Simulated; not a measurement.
Hg, 80 electrons, occupied as [Hg]. Calculated with a radial shooting solver on a logarithmic mesh with Libxc functionals: scalar-relativistic Kohn-Sham, LDA (Slater exchange, Perdew-Wang correlation), spin-polarised, spherical densities, finite nucleus; Fermi nuclear charge, rms radius 5.4648 fm.

Normalised radial functions P(r) = r R(r), r in bohr:

r              5p
0.001187   0.0034
0.001918   0.0075
0.0031     0.0164
0.005051   0.0358
0.008162   0.0742
0.01319    0.1429
0.02132    0.2398
0.03445    0.3056
0.05568    0.1842
0.08998   -0.2114
0.1466    -0.4057
0.2369     0.2451
0.3828     0.5609
0.6186    -0.5657
0.9998    -1.1376
1.616     -0.5034
2.611     -0.0693
4.254     -0.0020
6.874     0.0000
11.11     0.0000

5p: eigenvalue -66.769 eV, 3 radial nodes at r = 0.0716, 0.207, 0.505 bohr, <r> = 1.04 bohr, 90 % of the charge inside 1.51 bohr.

Cost: the calculation behind this needed 8.6 s on one thread (processor not recorded).
